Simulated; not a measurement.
## Ligand exchange: C2HF + C4H11BO → C2H2O + C4H10BF

Gas-phase species: C2HF (fluoroacetylene) `C#CF`, singlet; C4H11BO `CCB(O)CC`, singlet; C2H2O (ethynol) `C#CO`, singlet; C4H10BF `CCB(F)CC`, singlet. The partners trade F for OH: C–F and B–OH bonds give way to C–OH and B–F.

Shapes, held fixed at every level: PBE0-D4/def2-TZVP. Flexible molecules stand in one conformer, not always the lowest. Programs: an electronic-structure code. Electronic energies: no zero-point or thermal term.

(1) Estimate ΔE of this reaction.

Results:

(1) The highest level, CCSD(T)/CBS estimate, gives ΔE = -58.3 kJ/mol; the levels span -72.8 to -55.4. The column of differences is taken from that level and isn't an error. No measured value is set beside it here. The CBS estimate extrapolates MP2 from def2-TZVPP and def2-QZVPP and adds CCSD(T) − MP2 in the triple-zeta set, cores frozen.

| level | kind | ΔE (kJ/mol) | less CCSD(T)/CBS estimate |
| --- | --- | --- | --- |
| HF/def2-TZVPP | Hartree–Fock | -72.8 | -14.5 |
| SPW92/def2-TZVPP | LDA | -58.5 | -0.2 |
| PBE-D4/def2-TZVPP | GGA | -57.1 | +1.2 |
| r2SCAN-D4/def2-TZVPP | meta-GGA | -63.1 | -4.8 |
| BHLYP-D4/def2-TZVPP | global hybrid | -64.1 | -5.8 |
| wB97X-V/def2-TZVPP | range-separated hybrid | -60.1 | -1.8 |
| CCSD/def2-SVP | coupled cluster or CI | -55.4 | +2.9 |
| CCSD(T)/CBS estimate | coupled cluster or CI | -58.3 | 0.0 |

Time and hardware: 35 timed runs behind this (inputs of 4 to 17 atoms) needed 0.25 s to 7.4 min of wall time each (median 3.5 s), on 2 to 8 threads of various AMD EPYC, Arm Neoverse and Intel Xeon processors, plus one NVIDIA H100 GPU for one of the runs. The hosts and some GPUs were shared, and the program was a development build.
